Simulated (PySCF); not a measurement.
## One change to the structure, seen by NMR

Starting compound: `C=C(C)[Si](C)(C)C`, C6H14Si.

1H NMR (400 MHz, computed): δ 5.96 (br s, 1H), 5.43 (br s, 1H), 1.92 (s, 3H), 0.09 (s, 9H). 13C{1H} NMR (computed): δ 157.3 (C), 131.4 (CH2), 27.1 (CH3), -1.4 (CH3).

Single conformer, one averaged value for each set of equivalent atoms, non-relativistic Hamiltonian, no solvent. GFN2-xTB structure; PBE0/pcSseg-1 with gauge-including orbitals; PySCF 2.14.0 with density-fitted response routines.

References, each an isolated molecule treated in the same way: 1H and 13C against TMS. Where no couplings were computed, multiplicities follow the n + 1 count of equivalent neighbours, and m marks all less simple cases (inequivalent or close neighbours, rings, F or P nearby). Shifts are as computed. Against solution values, carbons near 30 ppm lie about +3 ppm off and those near 130 ppm about +5 ppm. Of 1309 compounds with measured shifts, 239 miss one by over three times the rms of a fit or turn the order of signals round; such compounds aren't used in these exercises.

Q: What are the spectra after this edit: C replaced by Si, giving `C=C(C)[Si](C)(C)[SiH3]`?

A: 1H NMR (400 MHz, computed): δ 6.05 (br s, 1H), 5.49 (br s, 1H), 3.29 (s, 3H), 1.98 (s, 3H), 0.28 (s, 6H). 13C{1H} NMR (computed): δ 155.9 (C), 132.7 (CH2), 27.6 (CH3), -1.5 (CH3).

Q: What are the spectra after this edit: ring closed by a new C-C bond, giving `C=C1CC[Si]1(C)C`?

A: 1H NMR (400 MHz, computed): δ 5.91 (br s, 1H), 5.64 (br s, 1H), 2.88 (m, 2H), 1.27 (m, 2H), 0.27 (s, 6H). 13C{1H} NMR (computed): δ 169.3 (C), 131.5 (CH2), 32.0 (CH2), 12.4 (CH2), 0.5 (CH3).

Q: What are the spectra after this edit: CH2 inserted into a C-C bond, giving `C=C(CC)[Si](C)(C)C`?

A: 1H NMR (400 MHz, computed): δ 6.02 (br s, 1H), 5.43 (br s, 1H), 2.24 (q, 2H), 1.04 (t, 3H), 0.12 (s, 9H). 13C{1H} NMR (computed): δ 164.2 (C), 131.3 (CH2), 38.3 (CH2), 19.0 (CH3), 0.1 (CH3).

Q: What are the spectra after this edit: CH2 replaced by C=O, giving `C=C(C)[Si](C)(C)C=O`?

A: 1H NMR (400 MHz, computed): δ 12.54 (s, 1H), 5.98 (br s, 1H), 5.44 (br s, 1H), 2.01 (s, 3H), 0.35 (s, 6H). 13C{1H} NMR (computed): δ 254.2 (CH), 153.0 (C), 133.1 (CH2), 25.5 (CH3), -5.3 (CH3).

Q: What are the spectra after this edit: terminal C group replaced by H, giving `C=C(C)[SiH](C)C`?

A: 1H NMR (400 MHz, computed): δ 5.92 (br s, 1H), 5.70 (br s, 1H), 4.53 (sept, 1H), 1.93 (s, 3H), 0.15 (d, 6H). 13C{1H} NMR (computed): δ 155.1 (C), 133.2 (CH2), 25.6 (CH3), -3.2 (CH3).

Time and hardware: 6 timed runs behind this (PBE0/pcSseg-1 NMR shielding; inputs of 18 to 24 atoms) took 41 s to 1.8 min of wall time each (median 69 s), on one thread of Arm Neoverse N1. The hosts were shared with other jobs, which can slow a run.
